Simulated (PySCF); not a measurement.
## Relativistic terms along the 10-electron series

Hartree-Fock calculated with PySCF 2.14 for the closed shells 1s1/2, 2s1/2, 2p1/2, 2p3/2, each ion in its own even-tempered s, p basis with a Gaussian nucleus. DC is four-component Dirac-Coulomb; Gaunt and Breit enter at first order (for levels, after relaxing the spinors in their mean field); X2C-1e keeps the bare 1/r₁₂; QED is absent.

Interval 2p3/2 − 2p1/2 (occupied levels) in eV:

```tsv
ion	bare X2C-1e	screened X2C-1e	DC	DC+Breit	bare/DC+Breit	screened/DC+Breit
S⁶⁺	1.559	1.363	1.340	1.281	1.217	1.064
Fe¹⁶⁺	14.37	13.25	13.12	12.78	1.124	1.036
Kr²⁶⁺	60.27	56.85	56.49	55.45	1.087	1.025
Cd³⁸⁺	211.6	202.4	201.7	198.8	1.064	1.018
Ce⁴⁸⁺	485.6	467.8	466.9	461.1	1.053	1.015
Er⁵⁸⁺	986.8	955.1	954.7	943.8	1.046	1.012
Pt⁶⁸⁺	1846	1793	1795	1775	1.040	1.010
Ac⁷⁹⁺	3448	3355	3364	3329	1.036	1.008
Lr⁹³⁺	7199	7014	7050	6977	1.032	1.005
```

The bare one-electron operator overshoots most at low Z (ratio 1.22 for S⁶⁺, 1.03 for Lr⁹³⁺), because the two-electron spin-orbit terms, set mainly by the inner electrons, fall against the nuclear term as σ/Z; here (ratio − 1) × Z is 3.5 for the first ion and 3.3 for the last. From Z = 26 to 103 the DC+Breit interval grows as Z to the power 4.58.

Cost: 9 timed runs behind this needed 37 s to 2.1 min of wall time each (median 88 s), on one thread of various AMD EPYC, Arm Neoverse and Intel Xeon processors. The hosts were shared with other jobs.
